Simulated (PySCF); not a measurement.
Match the calculated data to a structure.

All candidates are C10H8N2.

| technique | computed result |
| --- | --- |
| Dipole | 2.29 D [PBE0/pcSseg-1] |
| Rotational structure | rotational constants A, B, C: 1.428, 1.088, 0.624 GHz [GFN2-xTB] |
| 13C NMR | chemical shifts (computed TMS as zero) by class: 164.3 (1 C), 154.4 (1 C), 152.9 (1 C), 142.3 (1 C), 140.7 (1 C), 133.1 (1 C), 133.1 (1 C), 127.7 (1 C), 127.2 (1 C), 125.9 (1 C) ppm [GIAO PBE0/pcSseg-1] |
| NMR, other nuclei | isotropic shieldings of nuclei other than C and H, by class: -115 (1 N), -78 (1 N) ppm [GIAO PBE0/pcSseg-1] |
| 1H NMR | chemical shifts (computed TMS as zero) by class: 9.10 (1 H), 8.42 (1 H), 8.28 (1 H), 8.21 (1 H), 7.98 (1 H), 7.89 (1 H), 7.77 (1 H), 7.55 (1 H) ppm [GIAO PBE0/pcSseg-1] |

The electronic properties come from PySCF, for the isolated species, density fitting. Levels stand in brackets. Isolated species at its GFN2-xTB geometry (one conformer only). Each NMR value is the plain mean over a class of atoms that symmetry, rotation or inversion makes alike.

Question: Which candidate is it?
A. `C=Nc1cccc2cccnc12`
B. `c1cc(-c2ccncc2)ccn1`
C. `c1ccc(-c2ccnnc2)cc1`

Answer: A. It is `C=Nc1cccc2cccnc12`. Numbering: `[CH2:1]=[N:2][c:3]1[cH:4][cH:5][cH:6][c:7]2[cH:8][cH:9][cH:10][n:11][c:12]12`. Its formula, C10H8N2, gives 8 degrees of unsaturation: 2 rings and 6 π bonds in the structure found (Kekulé form). 10 carbons fall into 10 classes; from least to most shielded: imine carbon [C1] (164.3 ppm), aromatic CH next to a ring nitrogen [C10] (154.4 ppm), aromatic carbon bearing nitrogen [C3] (152.9 ppm), aromatic CH carbon [C8] (142.3 ppm), ring-fusion aromatic carbon [C12] (140.7 ppm), aromatic CH carbon [C5] (133.1 ppm), ring-fusion aromatic carbon [C7] (133.1 ppm), aromatic CH carbon [C4] (127.7 ppm), aromatic CH carbon [C6] (127.2 ppm), aromatic CH carbon [C9] (125.9 ppm). Hydrogen classes from least to most shielded: 1 H on an aromatic CH next to a ring nitrogen, C10 (9.10 ppm), 1 H on an aromatic CH carbon, C8 (8.42 ppm), 1 H on an imine carbon, C1 (8.28 ppm), 1 H on an imine carbon, C1 (8.21 ppm), 1 H on an aromatic CH carbon, C5 (7.98 ppm), 1 H on an aromatic CH carbon, C4 (7.89 ppm), 1 H on an aromatic CH carbon, C6 (7.77 ppm), 1 H on an aromatic CH carbon, C9 (7.55 ppm). The other shieldings belong to: -115 ppm, imine nitrogen [N2]; -78 ppm, pyridine-type nitrogen [N11]. The optimised geometry has point group C1 and is an asymmetric top.

The others, at the same levels:
- `c1cc(-c2ccncc2)ccn1` fails: it has 3 carbon classes against 10; its computed 13C shifts are 156.7 (4 C), 154.1 (2 C), 127.1 (4 C) ppm, 1H shifts are 9.14 (4 H), 7.55 (4 H) ppm and rotational constant A is 3.062 GHz (against 1.428 GHz).
- `c1ccc(-c2ccnnc2)cc1` fails: it has 8 carbon classes against 10; its computed 13C shifts are 155.7 (1 C), 154.1 (1 C), 143.5 (1 C), 143.1 (1 C), 135.3 (1 C), 135.2 (2 C), 133.8 (2 C), 127.5 (1 C) ppm, 1H shifts are 9.74 (1 H), 9.67 (1 H), 7.89 (2 H), 7.88 (2 H), 7.83 (1 H), 7.50 (1 H) ppm and rotational constant A is 3.011 GHz (against 1.428 GHz).

Each candidate is one conformer, not necessarily the lowest. Dipoles, sizes and rotational constants follow the conformer. The torsions of the flexible species, by atom-mapped SMILES:
- `[CH2:1]=[N:2][c:3]1[cH:4][cH:5][cH:6][c:7]2[cH:8][cH:9][cH:10][n:11][c:12]12`: C1–N2–C3–C4 138°
- `[cH:1]1[cH:2][c:3](-[c:4]2[cH:5][cH:6][n:7][cH:8][cH:9]2)[cH:10][cH:11][n:12]1`: C2–C3–C4–C5 -41°
- `[cH:1]1[cH:2][cH:3][c:4](-[c:5]2[cH:6][cH:7][n:8][n:9][cH:10]2)[cH:11][cH:12]1`: C3–C4–C5–C6 39°

Run times: 3 timed runs behind this (PBE0/pcSseg-1 NMR shielding; inputs of 20 atoms) needed 58 to 77 s of wall time each, on one thread of Arm Neoverse V1 (where recorded). Some hosts were shared with other jobs, which can slow a run.
